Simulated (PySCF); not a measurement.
**SMILES CB(C)C1=C/C=C\C=C/C=C\1, C10H13B**

Molfile (atoms numbered from 1):
```
C10H13B
     RDKit          3D

 24 24  0  0  0  0  0  0  0  0999 V2000
   -2.4248    1.9150   -0.2690 C   0  0  0  0  0  0  0  0  0  0  0  0
   -1.7497    0.5515    0.1361 B   0  0  0  0  0  0  0  0  0  0  0  0
   -2.6663   -0.7213    0.2863 C   0  0  0  0  0  0  0  0  0  0  0  0
   -0.2068    0.4066    0.4094 C   0  0  0  0  0  0  0  0  0  0  0  0
    0.6143    1.4696    0.2387 C   0  0  0  0  0  0  0  0  0  0  0  0
    2.0678    1.5333    0.4016 C   0  0  0  0  0  0  0  0  0  0  0  0
    2.9791    0.7601   -0.2155 C   0  0  0  0  0  0  0  0  0  0  0  0
    2.7309   -0.3504   -1.1393 C   0  0  0  0  0  0  0  0  0  0  0  0
    1.9505   -1.4216   -0.9168 C   0  0  0  0  0  0  0  0  0  0  0  0
    1.1936   -1.7029    0.3078 C   0  0  0  0  0  0  0  0  0  0  0  0
    0.2949   -0.9004    0.8953 C   0  0  0  0  0  0  0  0  0  0  0  0
   -1.8036    2.8201   -0.2180 H   0  0  0  0  0  0  0  0  0  0  0  0
   -3.3277    2.0785    0.3449 H   0  0  0  0  0  0  0  0  0  0  0  0
   -2.7980    1.8198   -1.3052 H   0  0  0  0  0  0  0  0  0  0  0  0
   -3.6566   -0.6240   -0.1831 H   0  0  0  0  0  0  0  0  0  0  0  0
   -2.8401   -0.8716    1.3703 H   0  0  0  0  0  0  0  0  0  0  0  0
   -2.1816   -1.6462   -0.0644 H   0  0  0  0  0  0  0  0  0  0  0  0
    0.1515    2.4290   -0.0257 H   0  0  0  0  0  0  0  0  0  0  0  0
    2.4410    2.3841    0.9854 H   0  0  0  0  0  0  0  0  0  0  0  0
    4.0345    1.0309   -0.0844 H   0  0  0  0  0  0  0  0  0  0  0  0
    3.3156   -0.3299   -2.0673 H   0  0  0  0  0  0  0  0  0  0  0  0
    1.9472   -2.2115   -1.6783 H   0  0  0  0  0  0  0  0  0  0  0  0
    1.3627   -2.6932    0.7499 H   0  0  0  0  0  0  0  0  0  0  0  0
   -0.2051   -1.2865    1.7929 H   0  0  0  0  0  0  0  0  0  0  0  0
  1  2  1  0
  2  3  1  0
  2  4  1  0
  4  5  2  0
  5  6  1  0
  6  7  2  0
  7  8  1  0
  8  9  2  0
  9 10  1  0
 10 11  2  0
 11  4  1  0
  1 12  1  0
  1 13  1  0
  1 14  1  0
  3 15  1  0
  3 16  1  0
  3 17  1  0
  5 18  1  0
  6 19  1  0
  7 20  1  0
  8 21  1  0
  9 22  1  0
 10 23  1  0
 11 24  1  0
M  END
```

Computed with PySCF, TDDFT CAM-B3LYP/def2-SVPD excited states, vertical, gas phase. Geometry: PBE0-D3(BJ)/def2-SVP.

(1) How strongly do the lowest singlets absorb one photon, and two photons of half the energy?

## Answers

(1) δ for parallel linear polarisation; σ at the peak of a Lorentzian of half width 0.1 eV, single beam; Ω is circular over linear.
| state | E (eV) | f | photon λ (nm) | δ (au) | σ (GM) | Ω | main |
| --- | --- | --- | --- | --- | --- | --- | --- |
| S1 | 3.62 | 0.014 | 686 | 68.3 | 0.33 | 0.70 | HOMO→LUMO 0.96 |
| S2 | 5.01 | 0.008 | 495 | 130 | 1.19 | 0.70 | HOMO→LUMO+1 0.54, HOMO−1→LUMO 0.36 |
| S3 | 5.34 | 0.180 | 465 | 460 | 4.80 | 0.68 | HOMO−1→LUMO 0.42, HOMO→LUMO+1 0.29 |
| S4 | 5.65 | 0.123 | 439 | 4.47 | 0.05 | 1.06 | HOMO−2→LUMO 0.42, HOMO−3→LUMO 0.24 |
| S5 | 5.80 | 0.177 | 427 | 67.9 | 0.84 | 1.33 | HOMO−3→LUMO 0.38, HOMO−2→LUMO 0.24 |
| S6 | 5.92 | 0.013 | 419 | 44.8 | 0.57 | 0.47 | HOMO−4→LUMO 0.71, HOMO−4→LUMO+1 0.15 |

Cost: the PySCF run behind this (24 atoms in its input) took 2.7 min of wall time on one thread of Arm Neoverse V2. The host was shared, so the time is rough.
